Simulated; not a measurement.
`[CH3][Hf]([F])([F])[F]` + `SBCl` → `[F][Hf]([F])([F])[SH]` + `CBCl`  (redistribution)

Calculated with an electronic-structure code (gas phase, PBE0-D4/def2-TZVP geometries, no zero-point term in ΔE). CBS: MP2 limit from def2 TZ/QZ plus the TZ coupled-cluster correction, frozen cores. This one scheme is used for every species. DFT in def2-TZVPP. Elements past krypton have def2 core potentials. For Hf outer-core shells are correlated without core-valence functions, which leaves a few kJ/mol of doubt a bond. One conformer a species, not always the lowest.

`[CH3][Hf]([F])([F])[F]`:

Z-matrix (Å, degrees):
```
C
Hf 1 2.202
H 1 1.096 2 111.3
H 1 1.096 2 111.3 3 -120.0
H 1 1.096 2 111.3 3 120.0
F 2 1.902 1 106.2 3 179.7
F 2 1.902 1 106.2 3 -60.3
F 2 1.902 1 106.3 3 59.7
```

`SBCl`:

Cartesian coordinates in Å:
```
S 0.126 1.126 -0.720
B 0.135 -0.302 0.341
Cl 1.391 -0.442 1.544
H -0.967 0.776 -1.418
H -0.685 -1.158 0.254
```

`[F][Hf]([F])([F])[SH]`:

Cartesian coordinates in Å:
```
F 1.799 1.433 0.086
Hf 0.319 0.328 -0.325
F -1.095 1.331 -1.091
F 0.789 -1.027 -1.565
S -0.422 -0.688 1.766
H -1.390 -1.376 1.129
```

`CBCl`:

Z-matrix (Å, degrees):
```
C
B 1 1.548
H 1 1.097 2 109.5
H 1 1.090 2 114.9 3 123.3
H 1 1.097 2 108.9 3 -114.1
Cl 2 1.750 1 121.7 3 -125.1
H 2 1.194 1 122.7 3 55.2
```

```json
{"species": "`[CH3][Hf]([F])([F])[F]`", "ωB97X-V energy (Eh)": "-387.75087"}
{"species": "`SBCl`", "ωB97X-V energy (Eh)": "-884.40649"}
{"species": "`[F][Hf]([F])([F])[SH]`", "ωB97X-V energy (Eh)": "-746.62633"}
{"species": "`CBCl`", "ωB97X-V energy (Eh)": "-525.55176"}
```

**Question.** Work out ΔE.

**Answer.** ΔE = (-746.62633) + (-525.55176) − (-387.75087) − (-884.40649) = -0.02073 Eh = -54.4 kJ/mol. CCSD(T)/CBS gives -51.7 kJ/mol.

**Question.** What do rigid-rotor, harmonic-oscillator terms from PBE0-D4/def2-TZVP frequencies (298.15 K, 1 bar) make of the CCSD(T)/CBS value? (Best estimate.)

**Answer.** Computed: ΔZPE = +0.5 kJ/mol, ΔH = -49.8 kJ/mol, ΔS = 26 J/(mol·K), ΔG = -57.4 kJ/mol. Modes under 50 cm⁻¹ make the entropy rough.

Largest T1 diagnostic among the species: 0.016.

From BLYP to BHLYP (50 % exact exchange), in def2-TZVPP and without D4, ΔE moves by −8.7 kJ/mol. At CCSD(T), def2-SVP lies +6.7 kJ/mol from the extrapolated value and def2-TZVPP −0.8 kJ/mol. Leaving LDA and LC-ωPBE aside and taking each functional with its dispersion term where it has one, the values, not all of them listed here, spread over 11.1 kJ/mol, from BHLYP-D4 to revPBE-D4.

Wall times of runs on species here (5 to 8 atoms): revPBE-D4/def2-TZVPP single point (4 runs), 0.9 to 1.5 s each; BHLYP-D4/def2-TZVPP single point (4 runs), 1.4 to 1.9 s each; PBE0-D4/def2-TZVPP single point (4 runs), 1.3 to 1.9 s each; CCSD(T)/def2-SVP single point (4 runs), 0.6 to 6.5 s each; PBE0-D4/def2-TZVP relaxation (4 runs), 7 to 16 s each; PBE0-D4/def2-TZVP vibrational analysis (4 runs), 26 to 71 s each. They ran on 2 to 4 threads of Arm Neoverse V2 (where recorded). Some hosts were shared, so the times are rough. The program was a development build.
